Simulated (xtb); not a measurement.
xtb input (GFN2-xTB):

```bash
xtb mol.xyz --gfn 2 --ohess tight --chrg 0 --uhf 1
```
mol.xyz:
```
9

C     -1.17858457    -0.06582332     0.15521383
C      0.11815860    -0.68249447     0.10295795
C      1.30196000     0.02873262    -0.34853264
O      1.09976531    -0.10512983     1.02830316
H     -1.79421224    -0.49079730     0.98213104
H     -1.77827207    -0.21798339    -0.77200854
H     -1.18794738     1.00495018     0.35249197
H      1.20675752     1.08644353    -0.72144382
H      2.11151601    -0.50776532    -0.82002508
```

Output:

```
           -------------------------------------------------
          |                Calculation Setup                |
           -------------------------------------------------

           -------------------------------------------------
          |                 G F N 2 - x T B                 |
           -------------------------------------------------

        Reference                      10.1021/acs.jctc.8b01176
      * Hamiltonian:
        H0-scaling (s, p, d)           1.850000    2.230000    2.230000
        zeta-weighting                 0.500000
      * Dispersion:
        s8                             2.700000
        a1                             0.520000
        a2                             5.000000
        s9                             5.000000
      * Repulsion:
        kExp                           1.500000    1.000000
        rExp                           1.000000
      * Coulomb:
        alpha                          2.000000
        third order                    shell-resolved
        anisotropic                    true
        a3                             3.000000
        a5                             4.000000
        cn-shift                       1.200000
        cn-exp                         4.000000
        max-rad                        5.000000

          ...................................................
          :                      SETUP                      :
          :.................................................:
          :  # basis functions                  21          :
          :  # atomic orbitals                  21          :
          :  # shells                           13          :
          :  # electrons                        23          :
          :  max. iterations                   250          :
          :  Hamiltonian                  GFN2-xTB          :
          :  restarted?                      false          :
          :  GBSA solvation                  false          :
          :  PC potential                    false          :
          :  electronic temp.          300.0000000     K    :
          :  accuracy                    1.0000000          :
          :  -> integral cutoff          0.2500000E+02      :
          :  -> integral neglect         0.1000000E-07      :
          :  -> SCF convergence          0.1000000E-05 Eh   :
          :  -> wf. convergence          0.1000000E-03 e    :
          :  Broyden damping             0.4000000          :
          :  net charge                          0          :
          :  unpaired electrons                  1          :
          ...................................................

 iter      E             dE          RMSdq      gap      omega  full diag
   1    -13.0168440 -0.130168E+02  0.416E+00    6.74       0.0  T
   2    -13.0395971 -0.227531E-01  0.188E+00    6.90       1.0  T
   3    -13.0396475 -0.503688E-04  0.124E+00    6.77       1.0  T
   4    -13.0418318 -0.218433E-02  0.233E-01    6.90       1.0  T
   5    -13.0421766 -0.344832E-03  0.105E-01    6.85       1.0  T
   6    -13.0421909 -0.142530E-04  0.500E-02    6.86       1.0  T
[...]
     1   6 C        2   6 C                                       1.4788306 (max)
     2   6 C        3   6 C                                       1.4490403
Molecule has no symmetry elements
It seems to be the C1 point group
     2   6 C        4   8 O                                       1.3640811
     3   6 C        4   8 O                                       1.4296590
     1   6 C        5   1 H                                       1.0880425
     1   6 C        6   1 H                                       1.0873756
     1   6 C        7   1 H                                       1.0965185
     3   6 C        8   1 H                                       1.0865898
     3   6 C        9   1 H                                       1.0828247 (min)

 * 3 distinct bonds (by element types)

   Z      Z             #   av. dist./Å        max./Å        min./Å
   1 H    6 C           5     1.0882702     1.0965185     1.0828247
   6 C    6 C           2     1.4639354     1.4788306     1.4490403
   6 C    8 O           2     1.3968701     1.4296590     1.3640811

           -------------------------------------------------
          |               Frequency Printout                |
           -------------------------------------------------
 projected vibrational frequencies (cm⁻¹)
eigval :       -0.00    -0.00    -0.00    -0.00     0.00     0.00
eigval :      111.52   303.42   351.37   802.22   917.47   964.46
eigval :     1023.67  1060.28  1085.28  1105.91  1143.19  1375.24
eigval :     1424.80  1443.96  1458.62  1540.38  2895.55  2998.44
eigval :     3031.59  3038.77  3048.59
 reduced masses (amu)
   1: 11.40   2:  8.62   3:  9.99   4: 13.29   5: 11.41   6: 12.11   7:  2.31   8:  7.98
   9: 10.23  10: 10.63  11:  2.93  12:  7.74  13:  8.32  14:  4.24  15:  4.06  16:  7.03
  17: 10.06  18:  2.88  19:  2.93  20:  1.54  21:  1.62  22: 11.28  23:  1.71  24:  1.74
  25:  1.66  26:  1.75  27:  1.78
 IR intensities (km·mol⁻¹)
   1:  0.16   2:  1.10   3:  2.67   4:  1.66   5:  0.15   6:  1.59   7:  0.80   8:  1.32
   9:  8.24  10:  6.03  11:  3.85  12: 30.38  13:  7.51  14: 32.11  15:  9.88  16: 12.11
  17: 39.90  18:  3.57  19: 12.95  20:  4.93  21:  6.41  22: 60.90  23: 20.17  24: 41.65
  25: 12.26  26: 16.26  27: 25.20
 Raman intensities (Ä⁴*amu⁻¹)
   1:  0.00   2:  0.00   3:  0.00   4:  0.00   5:  0.00   6:  0.00   7:  0.00   8:  0.00
   9:  0.00  10:  0.00  11:  0.00  12:  0.00  13:  0.00  14:  0.00  15:  0.00  16:  0.00
  17:  0.00  18:  0.00  19:  0.00  20:  0.00  21:  0.00  22:  0.00  23:  0.00  24:  0.00
  25:  0.00  26:  0.00  27:  0.00
 output can be read by thermo (or use thermo option).
 writing <g98.out> molden fake output.
 recommended (thermochemical) frequency scaling factor: 1.0
           -------------------------------------------------
          |             Thermodynamic Functions             |
           -------------------------------------------------

c1  symmetry found (for desy threshold:  0.10E+00) used in thermo

          ...................................................
          :                      SETUP                      :
          :.................................................:
          :  # frequencies                          21      :
          :  # imaginary freq.                       0      :
          :  linear?                             false      :
          :  only rotor calc.                    false      :
          :  symmetry                               c1      :
          :  rotational number                       1      :
          :  scaling factor                  1.0000000      :
          :  rotor cutoff                   50.0000000 cm⁻¹ :
          :  imag. cutoff                  -20.0000000 cm⁻¹ :
          :.................................................:

    mode    ω/cm⁻¹     T·S(HO)/kcal·mol⁻¹    T·S(FR)/kcal·mol⁻¹   T·S(vib)
   ------------------------------------------------------------------------
       1    111.52    -0.96668 ( 96.12%)    -0.81819 (  3.88%)    -0.96092
   ------------------------------------------------------------------------

   temp. (K)  partition function   enthalpy   heat capacity  entropy
                                   cal/mol     cal/K/mol   cal/K/mol   J/K/mol
 298.15  VIB   4.13                 1145.071      8.620      6.638
Note: The following floating-point exceptions are signalling: IEEE_UNDERFLOW_FLAG IEEE_DENORMAL
normal termination of xtb
         ROT  0.301E+05              888.752      2.981     23.477
         INT  0.124E+06             2033.823     11.601     30.115
         TR   0.417E+27             1481.254      4.968     38.029
         TOT                        3515.0770    16.5694    68.1437   285.1131

       T/K    H(0)-H(T)+PV         H(T)/Eh          T*S/Eh         G(T)/Eh
   ------------------------------------------------------------------------
    298.15    0.560163E-02    0.765090E-01    0.323773E-01    0.441318E-01
   ------------------------------------------------------------------------

         :::::::::::::::::::::::::::::::::::::::::::::::::::::
         ::                  THERMODYNAMIC                  ::
         :::::::::::::::::::::::::::::::::::::::::::::::::::::
         :: total free energy         -12.876767230622 Eh   ::
         ::.................................................::
         :: total energy              -12.920899021257 Eh   ::
         :: zero point energy           0.070907418222 Eh   ::
         :: G(RRHO) w/o ZPVE           -0.026775627587 Eh   ::
         :: G(RRHO) contrib.            0.044131790635 Eh   ::
         :::::::::::::::::::::::::::::::::::::::::::::::::::::

optimized geometry written to: xtbopt.xyz

           -------------------------------------------------
          | TOTAL ENERGY              -12.920899021257 Eh   |
          | TOTAL ENTHALPY            -12.844389971295 Eh   |
          | TOTAL FREE ENERGY         -12.876767230622 Eh   |
          | GRADIENT NORM               0.000215354494 Eh/α |
          | HOMO-LUMO GAP               6.480034836503 eV   |
           -------------------------------------------------

------------------------------------------------------------------------
------------------------------------------------------------------------
 total:
 SCF:
 ANC optimizer:
 analytical hessian:
```
